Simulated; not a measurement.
Isolated molecules relaxed with PBE0-D4/def2-TZVP; ΔE leaves out vibrations. CCSD(T)/CBS is the MP2 limit (def2-TZVPP, def2-QZVPP) plus CCSD(T) − MP2 in def2-TZVPP, frozen cores. DFT in def2-TZVPP. B3LYP here is the variant with VWN-RPA as its local correlation; programs differ in this. Scalar relativity is left out up to krypton. One conformer a species, not always the lowest.

Consider the formal exchange of groups at a B–C bond: `BCC1CO1` + `[F][Zn][CH2]Cl` → `B[CH](Cl)[Zn][F]` + `CC1CO1`.

```
             level  ΔE (kcal/mol)  difference from CCSD(T)/CBS
            PBE-D4          -13.4                         -2.1
         r2SCAN-D4          -13.0                         -1.7
           PBE0-D4          -12.2                         -0.9
          B3LYP-D4          -10.9                          0.4
           ωB97X-V           -9.7                          1.6
           ωB97M-V          -10.9                          0.4
            B2PLYP          -10.8                          0.5
               PBE          -13.1                         -1.8
            r2SCAN          -12.9                         -1.6
              PBE0          -12.0                         -0.7
             B3LYP          -10.3                          1.0
     HF/def2-TZVPP           -6.1                          5.2
    MP2/def2-TZVPP          -12.1                         -0.8
SCS-MP2/def2-TZVPP          -10.9                          0.4
   CCSD/def2-TZVPP          -10.4                          0.9
CCSD(T)/def2-TZVPP          -11.8                         -0.5
     HF/def2-QZVPP           -6.2                          5.1
    MP2/def2-QZVPP          -11.9                         -0.6
SCS-MP2/def2-QZVPP          -10.6                          0.7
      HF/CBS(def2)           -6.2                          5.1
     MP2/CBS(def2)          -11.7                         -0.4
    CCSD/CBS(def2)          -10.0                          1.3
       CCSD(T)/CBS          -11.3                            0
```

Largest T1 diagnostic among the species: 0.015.

In def2-TZVPP, CCSD(T) changes the Hartree–Fock value by −5.7 kcal/mol (the triples alone add −1.3 kcal/mol) and MP2 by −6.0 kcal/mol. From PBE to PBE0 (25 % exact exchange), in def2-TZVPP and without D4, ΔE moves by +1.1 kcal/mol.

Wall times of runs on species here (6 to 12 atoms): PBE-D4/def2-TZVPP single point (4 runs), 1.8 to 4.4 s each; B3LYP-D4/def2-TZVPP single point (4 runs), 3.3 to 7 s each; wB97X-V/def2-TZVPP single point (4 runs), 5.5 to 14 s each; B97M-V/def2-TZVPP single point (2 runs), 6 to 17 s each; MP2/def2-QZVPP single point (2 runs), 29 to 37 s each; CCSD(T)/def2-TZVPP single point (2 runs), 2.3 to 2.5 min each. They ran on 2 to 4 threads of Arm Neoverse V1 or Arm Neoverse V2 (where recorded). Some hosts were shared, so the times are rough. The program was a development build.
